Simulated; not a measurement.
`F[C]1(S)[O][GeH2]1`, charge 0, multiplicity 1.

**Question.** Give a relaxed structure at PBE0-D4/def2-TZVP. (Best estimate.)

**Answer.** The program gave:
```xyz
8

F    -1.4113   -0.1554   -1.1779
C    -0.1953    0.0804   -0.6153
S     1.1339   -0.4930   -1.6733
O    -0.0275    1.3496   -0.1754
Ge   -0.0860    0.2026    1.3083
H     0.6388   -1.7320   -1.8222
H     1.2683    0.2082    2.0139
H    -1.3209    0.5395    2.1419
```

Wall-clock time of a run on this molecule (8 atoms): PBE0-D4/def2-TZVP relaxation, 32 s. It ran on 4 threads of Arm Neoverse V1. The host was shared, and the program was a development build.
